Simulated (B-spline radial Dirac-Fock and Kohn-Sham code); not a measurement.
ΔSCF core binding energies without Breit or QED terms, calculated with a B-spline atomic structure program.

A sound run for neutral polonium in the configuration [Xe] 4f14 5d10 6s2 6p4: The ground state converged in 10 iterations, with total energy -22230.88579 Ha, virial ratio 1.85259 and highest orbital energy -8.22 eV. ΔSCF binding energies: K (1s) 93638.5 eV, L3 (2p3/2) 13859.8 eV, M5 (3d5/2) 2691.9 eV.

A second run, with one unsound setting: The ground state converged in 10 iterations, with total energy -22230.77961 Ha, virial ratio 1.85261 and highest orbital energy -8.22 eV. ΔSCF binding energies: K (1s) 93638.3 eV, L3 (2p3/2) 13859.7 eV, M5 (3d5/2) 2691.7 eV.

```
iter   energy (Ha)        error
   1   -22229.54581034  2.34e+00
   2   -22230.31381876  2.06e-01
   3   -22230.77572856  3.84e-02
   4   -22230.77915104  1.70e-02
   5   -22230.77957548  1.36e-03
   6   -22230.77960451  7.87e-04
   7   -22230.77961236  2.19e-04
   8   -22230.77961319  1.84e-05
   9   -22230.77961321  2.88e-06
  10   -22230.77961321  4.94e-07
```

Question: Which fault fits the second run best?
A. tolerance below the noise
B. overfilled shell
C. too few quadrature points
D. unbound anion

Answer: C. The input had points = 2: points is too small to integrate the splines.
